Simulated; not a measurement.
Polarisability of the mendelevium ion Md+, [Rn] 5f13 7s1, at imaginary frequency. All-electron calculation, scalar-relativistic Kohn-Sham, exchange-only LDA, spin-unpolarised, spherical densities, finite nucleus; Fermi nuclear charge, rms radius 5.89 fm (estimated from 0.836 A^(1/3) + 0.57 fm). Program: a radial shooting solver on a logarithmic mesh with Libxc functionals. Response by self-consistent Sternheimer equations with the Hartree and adiabatic exchange-only LDA kernel, the relativistic mass of each level held fixed and spin-orbit coupling left out.

| w (hartree) | alpha1(iw) (bohr^3) |
|---|---|
| 0.00266 | 45.75 |
| 0.0143 | 45.50 |
| 0.0360 | 44.21 |
| 0.0697 | 40.55 |
| 0.118 | 33.88 |
| 0.186 | 25.61 |
| 0.280 | 18.16 |
| 0.413 | 12.70 |
| 0.605 | 9.009 |
| 0.892 | 6.397 |
| 1.35 | 4.351 |
| 2.12 | 2.681 |
| 3.59 | 1.399 |
| 6.94 | 0.5455 |
| 17.5 | 0.1221 |

Static values: alpha1 = 45.76 bohr^3 (6.780 angstrom^3; uncoupled 78.10). C6 = 387.6, triple-dipole C9 = 11600 atomic units. One-pole (London) frequency 4 C6 / (3 alpha1^2) = 0.247 hartree, against 0.331 for minus the highest occupied eigenvalue.

Run time: the run behind this took 2.1 s on one thread (processor not recorded).
